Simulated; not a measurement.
Consider the substitution at a C–C bond: `BNCC` + `[OH][Sn]([F])([F])[F]` → `C[O][Sn]([F])([F])[F]` + `BNC`.

Gas-phase electronic energies from the program, PBE0-D4/def2-TZVP geometries. CBS: MP2 limit from def2 TZ/QZ plus the TZ coupled-cluster correction, frozen cores. Functionals use def2-TZVPP. B3LYP here is the variant with VWN-RPA as its local correlation; programs differ in this. Elements past krypton have def2 core potentials. For Sn outer-core shells are correlated without core-valence functions, which leaves a few kJ/mol of doubt a bond. Each species was taken in one conformer, which may not be the lowest.

Problem. Is it downhill or uphill in electronic energy at CCSD(T)/CBS, and by how much? (An estimate is asked.)

Solution. The calculation gave: Uphill: ΔE = +66.3 kJ/mol.

Problem. What do these levels give: PBE-D4, B3LYP-D4, ωB97M-V, r2SCAN0, LC-ωPBE, HF/def2-QZVPP? (An estimate is asked.)

Solution. The program gave: PBE-D4 62.0, B3LYP-D4 58.0, ωB97M-V 65.3, r2SCAN0 66.4, LC-ωPBE 65.7, HF/def2-QZVPP 56.7 kJ/mol.

Problem. What do rigid-rotor, harmonic-oscillator terms from PBE0-D4/def2-TZVP frequencies (298.15 K, 1 bar) make of the CCSD(T)/CBS value? (Best estimate.)

Solution. The program gave: ΔZPE = +0.2 kJ/mol, ΔH = +67.4 kJ/mol, ΔS = 9 J/(mol·K), ΔG = +64.7 kJ/mol. Modes under 50 cm⁻¹ make the entropy rough.

Largest T1 diagnostic among the species: 0.015.

In def2-TZVPP, CCSD(T) changes the Hartree–Fock value by +8.2 kJ/mol (the triples alone add +0.2 kJ/mol) and MP2 changes it by +13.5 kJ/mol. From PBE to PBE0 (25 % exact exchange), in def2-TZVPP and without D4, ΔE moves by +3.4 kJ/mol. At CCSD(T), def2-SVP lies −9.8 kJ/mol from the extrapolated value and def2-TZVPP −1.1 kJ/mol.

Wall-clock times of runs on species here (6 to 12 atoms): LC-wPBE/def2-TZVPP single point (2 runs), 0.85 to 1.6 s each on 4 threads; B3LYP-D4/def2-TZVPP single point (4 runs), 1.1 to 5.5 s each on 2 to 4 threads; MP2/def2-QZVPP single point (4 runs), 4.6 to 32 s each on 2 to 4 threads; CCSD(T)/def2-TZVPP single point (4 runs), 10 s to 4.4 min each on 2 to 4 threads. They ran on Arm Neoverse V1 or Arm Neoverse V2 (where recorded). Some hosts were shared, and the program was a development build.
